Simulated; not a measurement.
Sg IV, 103 electrons, occupied as [Rn] 5f14 6d3 (the NIST ground configuration). Calculated with a radial shooting solver on a logarithmic mesh with Libxc functionals: scalar-relativistic Kohn-Sham, Wu-Cohen GGA, spin-unpolarised, spherical densities, finite nucleus; Fermi nuclear charge, rms radius 5.97 fm (estimated from 0.836 A^(1/3) + 0.57 fm).

Radial electron density D(r) = 4 pi r^2 rho(r):

r (bohr),D(r) (e/bohr)
0.0004734,20.59
0.0006416,29.58
0.0008696,41.76
0.001169,57.28
0.001584,77.23
0.002147,100.6
0.00291,125.4
0.003913,146.9
0.005303,160.4
0.007187,160.5
0.00974,148.6
0.0132,138.4
0.01775,149.8
0.02405,187.7
0.0326,217.5
0.04418,199.6
0.0594,172.6
0.0805,199.0
0.1091,209.0
0.1479,152.3
0.2004,154.9
0.2694,151.1
0.3651,79.45
0.4948,63.16
0.6707,55.25
0.9017,32.43
1.222,17.59
1.656,7.710
2.245,2.355
3.042,0.5061
4.09,0.06726
5.543,0.003049

D(r) has 5 maxima, at r = 0.00617, 0.0342, 0.0983, 0.233, 0.536 bohr, and minima at 0.0135, 0.0604, 0.168, 0.457 bohr, inside which lie 1.79, 10.61, 30.25, 63.08 electrons.

The calculation behind this took 0.19 s of wall time on one thread (processor not recorded).
